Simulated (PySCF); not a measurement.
## Two-component Hartree-Fock for Es⁹⁷⁺ (einsteinium, charge +97)

Start: 1s2. Calculated with PySCF 2.14 in an uncontracted even-tempered set (14 s from 430 bohr⁻², ratio 2.4; 12 p from 570 bohr⁻², ratio 2.4; 3 d from 1800 bohr⁻², ratio 2.6; 3 f from 2600 bohr⁻², ratio 2.6): generalised Hartree-Fock with the X2C-1e Hamiltonian and a Gaussian nucleus; one run each with spin-orbit coupling (SO) switched off, then screened by Boettger's factors.

| spinor shell | electrons | ε, spin-free (eV) | ε, screened SO (eV) | weight of nominal j (screened SO) | rms radius, screened SO (bohr) |
| --- | --- | --- | --- | --- | --- |
| 1s1/2 | 2 | -154864.4 | -154864.4 | 1.000 | 0.0135 |

```tsv
quantity	spin-free	screened SO
E (hartree)	-11470.77368	-11470.77368
M_J	0	0
⟨J²⟩	0.000	0.000
⟨L²⟩	0.000	0.000
⟨S²⟩	0.000	0.000
```

Breit and QED terms are absent; they matter most for the inner s and p1/2 levels.

Densities and radii are taken from the X2C orbitals without a picture-change correction, which distorts them close to the nucleus.

Without spin-orbit coupling the j labels of p, d and f shells carry no meaning; the spin-free column gives the mean over the occupied spinors of each nl shell.
